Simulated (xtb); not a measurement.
ClSi, charge +1, singlet, geometry from GFN2-xTB (a state made from the parent by changing its charge); GFN2-xTB (xtb).

The xtb input:
```
$ xtb mol.xyz --gfn 2 --chrg 1 --uhf 0 --json

# file mol.xyz
2

Si    -0.00000000    -0.00000000    -1.05277662
Cl     0.00000000     0.00000000     0.86699251
```

What the program printed (banner, timings and long lists left out):

```
   ID    Z sym.   atoms
    1   14 Si     1
    2   17 Cl     2

           -------------------------------------------------
          |                Calculation Setup                |
           -------------------------------------------------

           -------------------------------------------------
          |                 G F N 2 - x T B                 |
           -------------------------------------------------

          ...................................................
          :                      SETUP                      :
          :.................................................:
          :  # basis functions                  20          :
          :  # atomic orbitals                  18          :
          :  # shells                            6          :
          :  # electrons                        10          :
          :  max. iterations                   250          :
          :  Hamiltonian                  GFN2-xTB          :
          :  restarted?                      false          :
          :  GBSA solvation                  false          :
          :  PC potential                    false          :
          :  electronic temp.          300.0000000     K    :
          :  accuracy                    1.0000000          :
          :  -> integral cutoff          0.2500000E+02      :
          :  -> integral neglect         0.1000000E-07      :
          :  -> SCF convergence          0.1000000E-05 Eh   :
          :  -> wf. convergence          0.1000000E-03 e    :
          :  Broyden damping             0.4000000          :
          :  net charge                          1          :
          :  unpaired electrons                  0          :
          ...................................................

 iter      E             dE          RMSdq      gap      omega  full diag
   1     -5.8129680 -0.581297E+01  0.302E+01    3.26       0.0  T
   2     -5.8252382 -0.122702E-01  0.143E+01    3.78       1.0  T
   3     -5.7723565  0.528817E-01  0.113E+01    3.04       1.0  T
   4     -5.8413922 -0.690357E-01  0.424E+00    3.51       1.0  T
   5     -5.8398740  0.151826E-02  0.218E+00    3.55       1.0  T
   6     -5.8418533 -0.197935E-02  0.664E-01    3.65       1.0  T
   7     -5.8412157  0.637624E-03  0.782E-01    3.59       1.0  T
   8     -5.8420912 -0.875439E-03  0.444E-01    3.65       1.0  T
   9     -5.8420572  0.339760E-04  0.349E-01    3.67       1.0  T
[...]
         :: total energy              -5.827145822277 Eh    ::
[...]
        11                         -0.2931054              -7.9758
        12                         -0.2931054              -7.9758
        13                         -0.2417928              -6.5795
        14                         -0.2417928              -6.5795
        15                         -0.2383673              -6.4863
        16                         -0.2148239              -5.8457
       ...                                ...                  ...
        18                          0.5958287              16.2133
      -------------------------------------------------------------
                  HL-Gap            0.1341765 Eh            3.6511 eV
             Fermi-level           -0.6219385 Eh          -16.9238 eV

     #   Z          covCN         q      C6AA      α(0)
     1  14 Si       0.806     0.698   207.892    31.334
     2  17 Cl       0.806     0.302    90.490    14.552

 Mol. C6AA /au·bohr⁶  :        557.942203
 Mol. C8AA /au·bohr⁸  :      32824.940859
 Mol. α(0) /au        :         45.886095

Wiberg/Mayer (AO) data.
largest (>0.10) Wiberg bond orders for each atom

 ---------------------------------------------------------------------------
     #   Z sym  total        # sym  WBO       # sym  WBO       # sym  WBO
 ---------------------------------------------------------------------------
     1  14 Si   2.008 --     2 Cl   2.008
     2  17 Cl   2.008 --     1 Si   2.008
 ---------------------------------------------------------------------------

Topologies differ in total number of bonds
Writing topology from bond orders to xtbtopo.mol

molecular dipole:
                 x           y           z       tot (Debye)
 q only:        0.000       0.000      -0.893
   full:        0.000      -0.000      -0.431       1.095
molecular quadrupole (traceless):
                xx          xy          yy          xz          yz          zz
 q only:       -1.786       0.000      -1.786       0.000       0.000       3.573
  q+dip:       -2.302       0.000      -2.302       0.000      -0.000       4.604
   full:       -0.539       0.000      -0.539       0.000      -0.000       1.079

           -------------------------------------------------
          | TOTAL ENERGY               -5.827145822277 Eh   |
          | GRADIENT NORM               0.000059635977 Eh/α |
          | HOMO-LUMO GAP               3.651128184578 eV   |
           -------------------------------------------------

normal termination of xtb
```
